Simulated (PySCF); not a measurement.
**Computed properties of In(H)(Cl)2(NH3) (Cl₂H₄InN), SMILES N.[Cl][InH][Cl] (of its parts, which are bonded in the computed structure), neutral, multiplicity 1**

In(H)(Cl)2(NH3) (Cl2H4InN), SMILES N.[Cl][InH][Cl] (of its parts, which are bonded in the computed structure), neutral, multiplicity 1. Coordinates come from a B3LYP-D3(BJ)/def2-SVP optimisation. The structure was generated by enumeration; whether it is a known compound was not checked. The def2 effective core potentials stand for the cores of In; spin–orbit coupling is left out. Other conformers were not sampled. All values are computed for the isolated molecule unless a solvent is named; none is compared with measurement here.

**Structure.** The optimised structure has Cs symmetry. All 18 harmonic modes at B3LYP-D3(BJ)/def2-SVP (PySCF) are real, so it is a minimum.

**Vibrations.** The strongest infrared lines (harmonic, unscaled, degenerate partners summed) lie at 1152 cm⁻¹ (186 km/mol, H 83 %, N 17 %), 1825 cm⁻¹ (142 km/mol, H 99 %), 592 cm⁻¹ (86 km/mol, H 84 %, N 14 %). The softest mode is at 86 cm⁻¹ and the zero-point energy is 29.0 kcal/mol.

**Electronic structure.** PBE0/def2-TZVP (PySCF) places the frontier levels at -8.22 and -0.93 eV, a gap of 7.29 eV, and gives a dipole moment of 5.80 D and a mean polarisability of 70.6 bohr³. PBE/def2-TZVP (PySCF) at the same geometry gives -6.84 and -1.83 eV, so its gap is 2.28 eV narrower. An orbital gap is neither the optical nor the fundamental gap.

**Excitations.** TDDFT-CAM-B3LYP/def2-SVPD (PySCF) has S1 at 6.19 eV (200 nm, f = 0.039, weak); the most intense of the 10 singlets computed lies at 7.64 eV (f = 0.13). T1 (TDA) is at 5.54 eV. TDDFT-PBE/def2-SVPD (PySCF) puts S1 at 5.13 eV. No vertical singlet excitation falls in the visible range (under 3.1 eV).
